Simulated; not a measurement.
MgMe(SeMe) (C₂H₆MgSe). The state is a singlet with charge 0. Geometry PBE0-D4/def2-SVP.

```xyz
10

Mg    0.2112   -0.6082   -0.7308
C     0.8135   -2.5247   -0.1611
H    -0.0333   -3.1296    0.2055
H     1.5668   -2.4956    0.6446
H     1.2637   -3.0746   -1.0053
Se   -0.4930    1.6293   -1.4119
C    -0.7843    2.4194    0.3709
H    -1.5434    1.8683    0.9409
H    -1.1511    3.4405    0.2027
H     0.1500    2.4752    0.9444
```

Question: Estimate the orbital energies around the gap (eV) with HF/def2-TZVP, PBE-D4/def2-TZVP, revPBE-D4/def2-TZVP, CAM-B3LYP-D4/def2-TZVP, ωB97M-V/def2-TZVP.

Answer: 
```
orbital  HF/def2-TZVP  PBE-D4/def2-TZVP  revPBE-D4/def2-TZVP  CAM-B3LYP-D4/def2-TZVP  ωB97M-V/def2-TZVP
HOMO−13        -62.49            -47.04               -47.01                  -52.70             -53.76
HOMO−12        -62.48            -47.02               -46.98                  -52.68             -53.74
HOMO−11        -62.43            -46.79               -46.74                  -52.49             -53.55
HOMO−10        -26.56            -18.09               -18.06                  -22.10             -23.12
 HOMO−9        -24.19            -16.05               -16.03                  -19.95             -20.97
 HOMO−8        -21.66            -14.79               -14.74                  -18.41             -19.42
 HOMO−7        -15.64            -10.15               -10.11                  -13.20             -14.13
 HOMO−6        -15.62            -10.11               -10.08                  -13.19             -14.11
 HOMO−5        -14.12             -9.06                -9.01                  -12.01             -12.93
 HOMO−4        -14.12             -9.06                -9.01                  -12.01             -12.92
 HOMO−3        -12.07             -8.23                -8.16                  -10.66             -11.51
 HOMO−2        -10.58             -6.65                -6.56                   -9.23             -10.13
 HOMO−1         -9.28             -5.67                -5.61                   -8.02              -8.85
   HOMO         -8.55             -5.04                -4.99                   -7.38              -8.26
   LUMO          1.16             -1.59                -1.48                   -0.20               0.27
 LUMO+1          1.75             -1.30                -1.20                    0.22               0.76
 LUMO+2          2.16             -0.66                -0.56                    0.75               1.23
 LUMO+3          3.86              0.37                 0.46                    2.14               2.76
 LUMO+4          4.01              0.90                 0.94                    2.31               2.86
 LUMO+5          4.74              1.35                 1.41                    2.96               3.57
```

Time and hardware: 5 timed runs behind this (inputs of 10 atoms) took 1.4 to 7 s of wall time each (median 1.8 s), on 4 threads of Arm Neoverse V2. For example: revPBE-D4/def2-TZVP single point, 1.4 s; PBE-D4/def2-TZVP single point, 1.8 s; CAM-B3LYP-D4/def2-TZVP single point, 2.4 s; wB97M-V/def2-TZVP single point, 7 s. Launch command: `dft run in.yaml --threads 4 --pin off --events-out ev --progress --plain --max-ram 3916MiB`. The times give a sense of scale, and aren't a controlled comparison. The hosts were shared, and the program was a development build.
